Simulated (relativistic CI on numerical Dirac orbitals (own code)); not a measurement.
No3+: resonant inelastic scattering at the M4,5 edge

Computed with this model: Dirac-Coulomb-Breit CI, KLI orbitals optimised for each configuration, model QED (radiative potential, 1s self-energy scaled to tabulated hydrogen-like ionisation energies), valence Slater integrals scaled by 0.8, Kramers-Heisenberg scattering through one core-hole configuration in a parametric crystal field; configurations [Rn] 5f13 → [Ar] 3d9 4s2 4p6 4d10 4f14 5s2 5p6 5d10 5f14 6s2 6p6; 300 K; core-hole width 1.8 eV; summed over polarisations. Incident energies are the highest absorption maxima for each field (at most a few, so the weaker spin-orbit partner edge can be absent), on the computed scale of the free ion. Intensities are in per cent of the strongest line above 0.02 eV; levels within 1 cm⁻¹ are merged; final levels count from the ground level, the first row holds all elastic scattering, lines under 0.4 are left out and each table stops after 24 rows. The scale of the Slater integrals is a model choice and moves the terms in proportion.

Field parameters in Wybourne normalisation; cubic f-shell fields have B⁴₄ = √(5/14) B⁴₀ and B⁶₄ = −√(7/2) B⁶₀. The field is a parameter set, without covalency.

S is read from ⟨S²⟩ = S(S + 1).

Oh, B40 = -4070, B60 = 1030 cm⁻¹:

| Final level (eV) | Degeneracy | Irrep | S | 4741 eV |
| --- | --- | --- | --- | --- |
| 0.000 | 2 | Γ7 | 0.50 | 97.4 |
| 0.181 | 4 | Γ8 | 0.50 | 100.0 |
| 0.206 | 2 | Γ6 | 0.50 | 20.8 |
| 2.309 | 2 | Γ7 | 0.50 | 4.7 |
| 2.445 | 4 | Γ8 | 0.50 | 8.3 |

Oh, B40 = -6450, B60 = 1570 cm⁻¹:

```tsv
Final level (eV)	Degeneracy	Irrep	S	4741.1 eV
0.000	2	Γ7	0.50	95.6
0.290	4	Γ8	0.50	100.0
0.334	2	Γ6	0.50	21.4
2.354	2	Γ7	0.50	5.9
2.563	4	Γ8	0.50	8.5
```

For the first field the strongest loss at the lowest incident energy is the level at 0.18 eV (S = 0.50, against 0.50 in the thermal ground state).
